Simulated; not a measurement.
The gradient vanishes at this geometry of F3H3Si3.

```xyz
9

F      2.1511    -0.2401     1.5012
F     -1.1512     1.9680     1.3185
F     -1.3876    -1.9911     1.0239
Si    -0.7479    -1.1349    -0.1967
Si     1.3676    -0.0882     0.0886
Si    -0.6067     1.2319    -0.0208
H     -1.1183    -1.7958    -1.4924
H      2.3782    -0.0659    -1.0208
H     -0.8851     2.1160    -1.2013
```
Charge 0, spin multiplicity 1.

Question: Is this stationary point a minimum or a saddle point for PBE/def2-TZVP, restricted? Give the evidence from the Hessian.

Answer: Saddle of order 2, 69i, 69i cm⁻¹. Vibrational wavenumbers (cm⁻¹): 69i, 69i, 91, 202, 224, 224 (the lowest ones). The lowest imaginary mode moves mainly H8, H7, H9, F2, F3. Stepping along it and relaxing lowers the energy by 4.67 kcal/mol: the bonds are kept (that point against this one: Si–Si 2.27/2.45 against 2.38 Å; sorted bond angles differing by up to 42°; F–Si–Si–F torsions 0/72° against 0°), and the point group is then Cs (minimum). Another start of this set ends 7.23 kcal/mol lower than the final point (F[Si@H]1[SiH2][Si]1(F)F; C1).
